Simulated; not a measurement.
`CSC(=N)BO` and `N=C([SiH3])BO` differ in one atom or group.

PBE0-D4/def2-TZVP geometries, multiplicity 1. Each molecule was computed in one conformer, which needn't be the lowest.

```
                                      property  `CSC(=N)BO`
          HOMO–LUMO gap (PBE0/def2-TZVPP) / eV         5.29
            LUMO energy (PBE0/def2-TZVPP) / eV        -1.77
           HOMO–LUMO gap (PBE/def2-TZVPP) / eV         3.24
         HOMO energy (ωB97M-V/def2-TZVPP) / eV        -9.18
             HOMO energy (PBE/def2-TZVPP) / eV        -5.92
zero-point energy (PBE0-D4/def2-TZVP) / kJ/mol        234.3
```

Question: What does the change do to each property? (An estimate is asked.)

Answer: Computed: 
```
                                      property  `N=C([SiH3])BO`  shift
          HOMO–LUMO gap (PBE0/def2-TZVPP) / eV             5.11  -0.18
            LUMO energy (PBE0/def2-TZVPP) / eV            -1.83  -0.06
           HOMO–LUMO gap (PBE/def2-TZVPP) / eV             2.68  -0.56
         HOMO energy (ωB97M-V/def2-TZVPP) / eV            -9.21  -0.03
             HOMO energy (PBE/def2-TZVPP) / eV            -5.56   0.36
zero-point energy (PBE0-D4/def2-TZVP) / kJ/mol            195.2  -39.1
```

With PBE0 the HOMO rises by 0.12 eV and the LUMO falls by 0.06 eV, so the gap narrows by about 0.18 eV. PBE moves the HOMO by 0.36 eV and ωB97M-V by -0.03 eV. The zero-point energy changes by -39.1 kJ/mol with -3 modes.

Positive LUMOs are unbound, so they and the gaps depend on the basis.

Wall-clock times of runs on species here (11 to 12 atoms): PBE0-D4/def2-TZVPP single point (2 runs), 3.2 to 3.3 s each; B97M-V/def2-TZVPP single point (2 runs), 6.5 to 8 s each; wB97M-V/def2-TZVPP single point (2 runs), 9.5 to 12 s each; PBE0-D4/def2-TZVP relaxation (2 runs), 29 s each; PBE0-D4/def2-TZVP vibrational analysis (2 runs), 3 to 3.8 min each. They ran on 4 threads of Intel Xeon Platinum 8375C or virtual AMD Turin. The hosts were shared with other jobs. The program was a development build.
